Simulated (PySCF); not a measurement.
Below is a simulated gas-phase C 1s photoelectron spectrum of B(py)F3 (`FB(F)(F)<-n1ccccc1`).

Every computed line was given a Gaussian of 0.5 eV full width at half maximum and an area set by the number of equivalent atoms; the highest printed point is 100. Method: delta-SCF UKS SCAN, pcX-2 on the ionised atom, pcseg-1 elsewhere, spin-free X2C (PySCF).

```
binding energy (eV)  intensity
              291.2          1
              291.3          2
              291.4          7
              291.5         18
              291.6         38
              291.7         63
              291.8         87
              291.9        100
              292.0         98
              292.1         85
              292.2         69
              292.3         60
              292.4         63
              292.5         73
              292.6         81
              292.7         76
              292.8         59
              292.9         36
              293.0         18
              293.1          7
              293.2          2
              293.3          1
```

Problem. How many maxima does the curve show, and how many computed lines lie under it?

Solution. The curve has 2 maxima (at 291.9 and 292.6 eV). Under it lie 3 lines from 3 inequivalent carbon sites. At this width some lines have no maximum of their own.

Problem. Decompose the envelope and assign each component. Bonds: B1–N2, B1–F13, B1–F14, B1–F15, N2–C3, N2–C7, C3–C4, C4–C5, C5–C6, C6–C7. Hydrogens: H8 on C3; H9 on C4; H10 on C5; H11 on C6; H12 on C7.

Solution. 
| position (eV) | relative area | line | atoms | environment |
| --- | --- | --- | --- | --- |
| 291.87 | 2 | C 1s | C4/C6 | carbon bonded to 2 C and H |
| 292.12 | 1 | C 1s | C5 | carbon bonded to 2 C and H |
| 292.64 | 2 | C 1s | C3/C7 | carbon bonded to C, N and H |

Problem. What are the centre and the root-mean-square width of the whole band?

Solution. The area-weighted mean of the lines is 292.23 eV. Their own spread about it is 0.35 eV (rms) and each Gaussian has σ = 0.5/2.355 = 0.21 eV; the variances add, which gives 0.41 eV.

The listed C 1s values span 0.77 eV, from C4/C6 (bonded to 2 C and H) to C3/C7 (bonded to N, C and H). The widest gap between neighbouring values is 0.52 eV, between 292.12 and 292.64 eV.

No satellites, vibrations or lifetime broadening are included. One atom of each set of topologically equivalent atoms was ionised and stands for the set; in this conformer not all members are related by symmetry, and their own values weren't computed. Isolated species at its PBE0-D3(BJ)/def2-SVP geometry (one conformer only).

Time and hardware: the PySCF run behind this (15 atoms in its input) needed 87 s of wall time on one thread of Arm Neoverse V2, with a peak memory of 0.8 GiB. The host was shared with other jobs, which can slow a run.
